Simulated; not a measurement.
```xyz
11

Ge    0.9190   -1.4358    1.1263
Si   -0.0051   -0.1764   -0.6490
C    -1.2654    1.1453   -0.4413
N     0.1630    1.5474   -0.5221
H     0.3100   -2.8480    1.1538
H     0.6156   -0.7335    2.4571
H     2.4424   -1.5729    0.9666
H     0.0517   -0.8021   -1.9963
H    -1.7405    1.3723    0.5095
H    -1.8976    1.3657   -1.3007
H     0.4069    2.1380   -1.3040
```

Total charge 0; spin multiplicity 1.

Question: List the PBE0/def2-TZVPP orbital energies in eV (the Gaussian-basis code of the program). (Best estimate.)

Answer: The calculation gave: Occupied: -10859.86, -1802.73, -1358.16, -1207.97, -1207.96, -1207.96, -390.99, -278.69, -170.86, -145.05, -120.65, -120.64, -120.64, -99.72, -99.71, -99.69, -33.48, -33.48, -33.46, -33.41, -33.41, -24.85, -17.79, -15.97, -14.46, -13.08, -11.81, -10.00, -9.76, -9.50, -8.57, -8.23, -6.70. Lowest empty: -0.46, 0.31, 0.63, 1.19, 1.66, 1.83, 2.23, 2.72.
